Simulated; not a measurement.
Isolated molecules relaxed with PBE0-D4/def2-TZVP; ΔE leaves out vibrations. CBS: MP2 limit from def2 TZ/QZ plus the TZ coupled-cluster correction, frozen cores. This one scheme is used for every species. DFT in def2-TZVPP. B3LYP here is the variant with VWN-RPA as its local correlation; programs differ in this. For Ge outer-core shells are correlated without core-valence functions, which leaves a few kJ/mol of doubt a bond. Scalar relativity is left out up to krypton. Each species was taken in one conformer, which may not be the lowest.

Reaction (ligand exchange at a Ge–O bond): `[OH][Ge][SH]` + CH₃SH → `C[S][Ge][SH]` + H₂O

`[OH][Ge][SH]`:

Cartesian coordinates in Å:
```
O -0.067 -1.723 0.064
Ge 0.129 -0.273 1.082
S -0.017 1.277 -0.556
H -0.184 -1.588 -0.880
H 0.138 2.308 0.290
```

CH₃SH:

Z-matrix (Å, degrees):
```
C
S 1 1.806
H 1 1.089 2 111.5
H 1 1.089 2 111.5 3 -123.8
H 1 1.090 2 106.2 3 118.1
H 2 1.342 1 97.1 3 61.9
```

`C[S][Ge][SH]`:

```xyz
8

C     0.423   -1.250    0.939
S    -0.334    0.335    0.487
Ge    0.220    0.483   -1.654
S    -0.768    2.456   -2.057
H    -0.353   -1.927    1.294
H     0.928   -1.703    0.084
H     1.149   -1.084    1.735
H    -1.265    2.690   -0.829
```

H₂O:

Cartesian coordinates in Å:
```
O 0.250 0.231 0.189
H 0.051 0.230 -0.750
H -0.301 -0.462 0.561
```

(1) Is it downhill or uphill in electronic energy at CCSD(T)/CBS, and by how much? (An estimate is asked.)

(2) What do these levels give: PBE-D4, B3LYP-D4, ωB97M-V, PBE, r2SCAN, PBE0, HF/def2-TZVPP, CCSD/def2-TZVPP, CCSD(T)/def2-TZVPP, MP2/def2-QZVPP, HF/CBS(def2), CCSD/CBS(def2)? (An estimate is asked.)

Largest T1 diagnostic among the species: 0.015.

## Answers

(1) Computed: Downhill: ΔE = -22.2 kJ/mol.

(2) The calculation gave: PBE-D4 -24.8, B3LYP-D4 -17.2, ωB97M-V -11.2, PBE -19.2, r2SCAN -17.7, PBE0 -20.0, HF/def2-TZVPP 1.1, CCSD/def2-TZVPP -11.3, CCSD(T)/def2-TZVPP -15.5, MP2/def2-QZVPP -24.4, HF/CBS(def2) 2.0, CCSD/CBS(def2) -18.0 kJ/mol.

In def2-TZVPP, CCSD(T) changes the Hartree–Fock value by −16.5 kJ/mol (the triples alone add −4.2 kJ/mol) and MP2 changes it by −21.9 kJ/mol. The D4 term adds −9.3 kJ/mol with B3LYP and −5.1 kJ/mol with PBE0; it sums over pairs of atoms, weighted by their polarisabilities, and B3LYP, whose exchange is more repulsive, gets the larger term.

Wall-clock times of runs on species here (3 to 8 atoms): B97M-V/def2-TZVPP single point (3 runs), 0.55 to 6.5 s each on 2 to 4 threads; B3LYP-D4/def2-TZVPP single point (4 runs), 0.25 to 7.5 s each on 2 to 4 threads; PBE0-D4/def2-TZVP vibrational analysis (3 runs), 0.8 to 52 s each on 2 to 4 threads; CCSD(T)/def2-QZVPP single point (3 runs), 1.4 to 21 s each on 2 to 4 threads, plus one NVIDIA H100 GPU for one of the runs. They ran on AMD EPYC 7R13 or Intel Xeon 6975P-C (where recorded). Some hosts and some GPUs were shared, and the program was a development build.
